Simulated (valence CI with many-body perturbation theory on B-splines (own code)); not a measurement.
# Og CIV: calculated level list

Computed by relativistic CI+MBPT: five valence electrons over a frozen Dirac-Fock core [Ne], a basis of 11 s, 11 p, 10 d, 8 f, 5 g, 2 h functions for each j, with the one-electron correlation potential Σ1, the two-electron term Σ2, the three-electron term Σ3, Breit, model QED; selected CI, second order for the rest, scaled by the run's own slope (own B-spline code, finite nucleus).

No measured spectrum was set against this ion. As an estimate, large intervals hold to a few tenths of a per cent, small ones and those within an open d or f shell to about a per cent. Among the levels kept, up to 4400 cm⁻¹ of a level comes from second order outside the variational space, and about a tenth of that is noise between levels of different J, which matters for small intervals. The start configuration was taken from a lighter ion of the sequence.

Levels 1 to 45 of 169, with energies above the lowest level, (3s^2 3p1/2^2 3p3/2) J=3/2. "Leading %" is the weight of the configuration and term that name the level; weights of strongly mixed levels are sums over their largest components and can fall short. In the jj column 3d3/2^4 stands for four electrons in 3d with j = 3/2.

| No. | Configuration | Term | J | E (eV) | Leading % | Leading jj | Second component |
| --- | --- | --- | --- | --- | --- | --- | --- |
| 1 | 3s2 3p3 | 2P° | 3/2 | 0.0 | 50 | 3s^2 3p1/2^2 3p3/2 (100 %) | 28 % 3s2 3p3 2D° |
| 2 | 3s2 3p2 3d | 2D | 3/2 | 425.0 | 44 | 3s^2 3p1/2^2 3d3/2 (100 %) | 32 % 3s2 3p2 3d 4F |
| 3 | 3s2 3p2 3d | 2D | 5/2 | 1139.4 | 37 | 3s^2 3p1/2^2 3d5/2 (100 %) | 18 % 3s2 3p2 3d 4D |
| 4 | 3s2 3p3 | 4S° | 3/2 | 4044.6 | 55 | 3s^2 3p1/2 3p3/2^2 (100 %) | 44 % 3s2 3p3 2D° |
| 5 | 3s2 3p3 | 2D° | 5/2 | 4060.3 | 100 | 3s^2 3p1/2 3p3/2^2 (100 %) |  |
| 6 | 3s2 3p3 | 2P° | 1/2 | 4091.1 | 100 | 3s^2 3p1/2 3p3/2^2 (100 %) |  |
| 7 | 3s 3p4 | 4P | 5/2 | 4382.7 | 64 | 3s 3p1/2^2 3p3/2^2 (95 %) | 31 % 3s 3p4 2D |
| 8 | 3s 3p4 | 2P | 3/2 | 4430.1 | 34 | 3s 3p1/2^2 3p3/2^2 (62 %) | 21 % 3s 3p4 2D |
| 9 | 3s 3p4 | 2S | 1/2 | 4439.3 | 54 | 3s 3p1/2^2 3p3/2^2 (82 %) | 19 % 3s 3p4 4P |
| 10 | 3s2 3p2 3d | 4F | 5/2 | 4456.1 | 46 | 3s^2 3p1/2 3p3/2 3d3/2 (98 %) | 42 % 3s2 3p2 3d 2F |
| 11 | 3s2 3p2 3d | 4F | 3/2 | 4465.5 | 31 | 3s^2 3p1/2 3p3/2 3d3/2 (89 %) | 26 % 3s2 3p2 3d 4D |
| 12 | 3s2 3p2 3d | 4D | 1/2 | 4466.3 | 77 | 3s^2 3p1/2 3p3/2 3d3/2 (97 %) | 14 % 3s2 3p2 3d 2P |
| 13 | 3s2 3p2 3d | 2G | 7/2 | 4474.7 | 59 | 3s^2 3p1/2 3p3/2 3d3/2 (100 %) | 25 % 3s2 3p2 3d 2F |
| 14 | 3s2 3p2 3d | 2D | 5/2 | 4542.7 | 38 | 3s^2 3p1/2 3p3/2 3d3/2 (97 %) | 24 % 3s2 3p2 3d 2F |
| 15 | 3s2 3p2 3d | 2P | 1/2 | 4567.2 | 36 | 3s^2 3p1/2 3p3/2 3d3/2 (85 %) | 28 % 3s2 3p2 3d 4P |
| 16 | 3s2 3p2 3d | 2D | 3/2 | 4571.7 | 27 | 3s^2 3p1/2 3p3/2 3d3/2 (73 %) | 19 % 3s2 3p2 3d 4P |
| 17 | 3s 3p3 3d | 4D° | 5/2 | 4799.4 | 29 | 3s 3p1/2^2 3p3/2 3d3/2 (98 %) | 15 % 3s 3p3 3d 6D° |
| 18 | 3s 3p3 3d | 4D° | 3/2 | 4802.0 | 30 | 3s 3p1/2^2 3p3/2 3d3/2 (98 %) | 17 % 3s 3p3 3d 6D° |
| 19 | 3s 3p3 3d | 4P° | 1/2 | 4808.6 | 47 | 3s 3p1/2^2 3p3/2 3d3/2 (100 %) | 22 % 3s 3p3 3d 6D° |
| 20 | 3s 3p3 3d | 2F° | 7/2 | 4819.6 | 29 | 3s 3p1/2^2 3p3/2 3d3/2 (100 %) | 21 % 3s 3p3 3d 4F° |
| 21 | 3s 3p3 3d | 2D° | 3/2 | 4850.3 | 32 | 3s 3p1/2^2 3p3/2 3d3/2 (85 %) | 13 % 3s 3p3 3d 4D° |
| 22 | 3s 3p3 3d | 2F° | 5/2 | 4859.8 | 19 | 3s 3p1/2^2 3p3/2 3d3/2 (64 %) | 18 % 3s2 3p 3d2 4G° |
| 23 | 3s 3p3 3d | 4D° | 1/2 | 4873.7 | 39 | 3s 3p1/2^2 3p3/2 3d3/2 (86 %) | 38 % 3s 3p3 3d 2P° |
| 24 | 3s2 3p 3d2 | 4G° | 5/2 | 4911.0 | 31 | 3s^2 3p1/2 3d3/2^2 (63 %) | 24 % 3s2 3p 3d2 2F° |
| 25 | 3s2 3p 3d2 | 2P° | 1/2 | 4995.9 | 44 | 3s^2 3p1/2 3d3/2^2 (86 %) | 30 % 3s2 3p 3d2 4D° |
| 26 | 3s2 3p 3d2 | 2D° | 3/2 | 5009.8 | 36 | 3s^2 3p1/2 3d3/2^2 (84 %) | 26 % 3s2 3p 3d2 4F° |
| 27 | 3s2 3p2 3d | 4D | 7/2 | 5148.4 | 49 | 3s^2 3p1/2 3p3/2 3d5/2 (100 %) | 36 % 3s2 3p2 3d 4F |
| 28 | 3s2 3p2 3d | 2G | 9/2 | 5166.9 | 66 | 3s^2 3p1/2 3p3/2 3d5/2 (100 %) | 34 % 3s2 3p2 3d 4F |
| 29 | 3s2 3p2 3d | 2P | 3/2 | 5173.8 | 49 | 3s^2 3p1/2 3p3/2 3d5/2 (100 %) | 22 % 3s2 3p2 3d 4P |
| 30 | 3s2 3p2 3d | 2F | 5/2 | 5180.2 | 41 | 3s^2 3p1/2 3p3/2 3d5/2 (100 %) | 26 % 3s2 3p2 3d 2D |
| 31 | 3s2 3p2 3d | 4P | 5/2 | 5204.6 | 43 | 3s^2 3p1/2 3p3/2 3d5/2 (99 %) | 36 % 3s2 3p2 3d 2D |
| 32 | 3s2 3p2 3d | 2F | 7/2 | 5213.1 | 70 | 3s^2 3p1/2 3p3/2 3d5/2 (100 %) | 18 % 3s2 3p2 3d 4F |
| 33 | 3s2 3p2 3d | 2D | 3/2 | 5230.8 | 58 | 3s^2 3p1/2 3p3/2 3d5/2 (98 %) | 23 % 3s2 3p2 3d 2P |
| 34 | 3s2 3p2 3d | 2P | 1/2 | 5233.2 | 54 | 3s^2 3p1/2 3p3/2 3d5/2 (100 %) | 39 % 3s2 3p2 3d 2S |
| 35 | 3s 3p2 3d2 | 4F | 3/2 | 5235.8 | 42 | 3s 3p1/2^2 3d3/2^2 (98 %) | 20 % 3s 3p2 3d2 6G |
| 36 | 3s 3p2 3d2 | 4F | 5/2 | 5255.5 | 21 | 3s 3p1/2^2 3d3/2^2 (100 %) | 11 % 3s 3p2 3d2 2F |
| 37 | 3s 3p2 3d2 | 4P | 1/2 | 5297.4 | 41 | 3s 3p1/2^2 3d3/2^2 (100 %) | 18 % 3s 3p2 3d2 2P |
| 38 | 3s 3p3 3d | 4F° | 9/2 | 5482.8 | 52 | 3s 3p1/2^2 3p3/2 3d5/2 (100 %) | 23 % 3s 3p3 3d 6D° |
| 39 | 3s 3p3 3d | 2D° | 5/2 | 5518.5 | 30 | 3s 3p1/2^2 3p3/2 3d5/2 (98 %) | 21 % 3s 3p3 3d 4D° |
| 40 | 3s 3p3 3d | 4D° | 7/2 | 5531.7 | 37 | 3s 3p1/2^2 3p3/2 3d5/2 (98 %) | 26 % 3s 3p3 3d 2F° |
| 41 | 3s 3p3 3d | 2D° | 3/2 | 5542.1 | 37 | 3s 3p1/2^2 3p3/2 3d5/2 (96 %) | 16 % 3s 3p3 3d 4D° |
| 42 | 3s 3p3 3d | 2F° | 7/2 | 5555.6 | 32 | 3s 3p1/2^2 3p3/2 3d5/2 (86 %) | 18 % 3s 3p3 3d 4D° |
| 43 | 3s 3p3 3d | 2D° | 5/2 | 5581.8 | 17 | 3s 3p1/2^2 3p3/2 3d5/2 (68 %) | 12 % 3s2 3p 3d2 4F° |
| 44 | 3s 3p3 3d | 2P° | 1/2 | 5582.0 | 47 | 3s 3p1/2^2 3p3/2 3d5/2 (97 %) | 22 % 3s 3p3 3d 4D° |
| 45 | 3s 3p3 3d | 2P° | 3/2 | 5585.9 | 29 | 3s 3p1/2^2 3p3/2 3d5/2 (85 %) | 12 % 3s 3p3 3d 2D° |

The ionisation energy to 3s2 3p2 3P_0 of the next ion comes out as 18191 eV. All 169 levels together are meant to be complete up to 9687.6 eV.

Timing: the calculation behind this needed 3 min (wall time) on one thread of Arm Neoverse V1. The host was shared with other jobs.
